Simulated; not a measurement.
Ne II, configuration [He] 2s2 2p5.

All-electron calculation, Dirac Kohn-Sham, PBE, spin-unpolarised, spherical densities, point nucleus; open shells fill j = l - 1/2 first. Program: a radial shooting solver on a logarithmic mesh with Libxc functionals.

Energy parts (eV):
| part | energy |
|---|---|
| total | -3488.200 |
| kinetic | 3488.926 |
| electron-nucleus | -8256.577 |
| Hartree | 1601.142 |
| exchange-correlation | -321.692 |

Orbitals (lengths in bohr, moments of r in powers of bohr; r(90%) holds 90 % of the orbital's charge):
1s1/2: occ. 2; eigenvalue (eV) -853.3556; <r> 0.1579; r(90%) 0.283; small-component weight 1.23e-03
2s1/2: occ. 2; eigenvalue (eV) -55.6429; <r> 0.8639; r(90%) 1.38; small-component weight 1.50e-04
2p1/2: occ. 2; eigenvalue (eV) -32.3468; <r> 0.8821; r(90%) 1.52; small-component weight 1.30e-04
2p3/2: occ. 3; eigenvalue (eV) -32.2283; <r> 0.8842; r(90%) 1.52; small-component weight 1.29e-04

The highest occupied level is 2p3/2 at -32.228 eV. The density falls to 0.001 e/bohr^3 at r = 2.63 bohr. For comparison, the ionisation energy in NIST's Atomic Spectra Database is 40.963 eV (measured). In exact Kohn-Sham theory the highest level is minus the ionisation energy, but local and semilocal functionals leave it too shallow, through self-interaction and a potential that decays too fast; potentials with the right tail come closer. Summed over all electrons, <r^2> = 6.924 bohr^2, which gives a Langevin (diamagnetic) susceptibility term of -5.48 x 10^-6 cm^3/mol.

Beside tabulated values, note that spin-unpolarised runs miss the spin-polarisation part of the exchange energy of open shells.

The calculation behind this took 0.08 s of wall time on one thread (processor not recorded).
